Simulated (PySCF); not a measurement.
The vertical singlet excitations below were computed for one of the candidates. The calculation used TDDFT PBE0/def2-SVPD, vertical, gas phase, core orbitals frozen in the response (PySCF 2.14.0, density-fitted response routines). Geometries: GFN2-xTB, one conformer each.

```
state  ν̃ (cm⁻¹)       f  main configurations (H = HOMO, L = LUMO)
   S1      43820  0.0022                               H-2→L (98%)
   S2      45180   0.109                                 H→L (94%)
   S3      46810   0.113                               H-1→L (88%)
   S4      48640  0.0001                H→L+1 (85%), H-1→L+1 (12%)
   S5      51100  0.0000                H-1→L+1 (81%), H→L+1 (12%)
   S6      53620  0.0001                               H→L+2 (90%)
   S7      55400  0.0030                             H-2→L+1 (94%)
   S8      56430  0.0000                               H-3→L (91%)
```

Question: Which candidate is it?
A. `CCc1cn[nH]n1`
B. `n1ccc(Cl)s1`
C. `C1=CNN=N1`

Answer: B. Its S1, at 5.43 eV, is the lowest among the candidates; the nearest of the others has S1 at 5.71 eV. S1 is HOMO-2→LUMO (98%). Löwdin shares by element: HOMO chlorine 24%, nitrogen 22%, carbon 22% or more, sulfur 12% (atoms not listed hold the other 20%); LUMO carbon 36% or more, sulfur 23%, nitrogen 19% (atoms not listed hold the other 21%). At the same level the other candidates give, for their lowest levels:
- `c1c[nH]nn1`: 5.71 eV (f 0.006); 6.87 eV (f 0.089); 7.05 eV (f 0.004); 7.17 eV (f 0.007); 7.27 eV (f 0.034); T1 4.71 eV; HOMO -7.68, LUMO -0.18 eV
- `CCc1cn[nH]n1`: 6.40 eV (f 0.000); 6.63 eV (f 0.111); 7.22 eV (f 0.010); 7.38 eV (f 0.031); 7.59 eV (f 0.010); T1 4.91 eV; HOMO -7.63, LUMO -0.11 eV
Triplets come from the Tamm–Dancoff approximation.

Timing: 3 timed runs behind this (TDDFT PBE0/def2-SVPD; inputs of 8 to 14 atoms) took 11 to 18 s of wall time each, on one thread (processor not recorded).
